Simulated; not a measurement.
Pb4+, configuration [Xe] 4f14 5d10 (the NIST ground configuration). All-electron calculation, scalar-relativistic Kohn-Sham, r2SCAN, spin-unpolarised, spherical densities, finite nucleus; meta-GGA in the generalised Kohn-Sham scheme; Fermi nuclear charge, rms radius 5.5012 fm. Program: a radial shooting solver on a logarithmic mesh with Libxc functionals.

Local quantities along the radius. ELF = 1/(1 + alpha^2) is the electron localisation function; alpha = (tau - tau_W)/tau_unif compares the Pauli kinetic energy density with that of the uniform gas; r v_xc is r times the local exchange-correlation potential (hartree bohr, multiplicative part alone); 4 pi r^2 rho is in e/bohr. tau is taken from the large components.

r (bohr)	ELF	alpha	r v_xc	4 pi r^2 rho
0.000714	1.000	0.02084	-0.1342	7.551
0.00096	1.000	0.02222	-0.1544	11.67
0.001301	0.999	0.02447	-0.1824	17.97
0.001749	0.999	0.02790	-0.2176	26.82
0.002371	0.999	0.03352	-0.2629	39.39
0.003187	0.998	0.04260	-0.3163	55.27
0.004285	0.997	0.05844	-0.3787	74.02
0.005807	0.992	0.08943	-0.4511	93.73
0.007808	0.977	0.1526	-0.5289	108.8
0.01058	0.916	0.3027	-0.6142	114.8
0.01423	0.706	0.6448	-0.6333	109.8
0.01928	0.397	1.232	-0.5742	101.9
0.02592	0.356	1.346	-0.6996	107.7
0.03513	0.592	0.8308	-0.9055	133.8
0.04723	0.742	0.5899	-1.058	155.1
0.06402	0.598	0.8192	-1.077	142.3
0.08607	0.350	1.364	-0.9981	121.6
0.1166	0.557	0.8923	-1.350	137.7
0.1568	0.709	0.6402	-1.509	139.3
0.2108	0.376	1.287	-1.254	93.70
0.2858	0.432	1.146	-1.493	87.09
0.3842	0.719	0.6254	-1.823	95.47
0.5207	0.515	0.9709	-1.527	56.04
0.7	0.321	1.456	-1.361	29.48
0.9487	0.660	0.7170	-1.492	23.50
1.276	0.643	0.7446	-1.389	13.84
1.729	0.341	1.391	-0.9165	4.597
2.324	0.070	3.637	-0.5033	0.8558
3.15	0.004	16.43	-0.2582	0.06499
4.235	0.000	155.8	-0.07174	0.001636

On this mesh the ELF has minima near r = 0.022, 0.086, 0.25, 0.70 bohr, which separate the shells, and maxima near 0.047 (0.74), 0.16 (0.71), 0.38 (0.72), 1.1 (0.70).

Self-consistent cycle (total energy in hartree, residual of the potential): 1: -20831.56097, 2e+01; 2: -20865.08696, 1e+01; 3: -20874.65867, 1e+00; 4: -20874.85064, 1e+00; 5: -20875.01589, 4e-02; 6: -20875.03173, 2e-02; 7: -20875.03191, 1e-02; 8: -20875.03197, 7e-04; 9: -20875.03197, 2e-05; 10: -20875.03197, 2e-06.

The calculation behind this took 0.33 s of wall time on one thread of Intel Xeon Platinum 8259CL. The host was shared, so the time is rough.
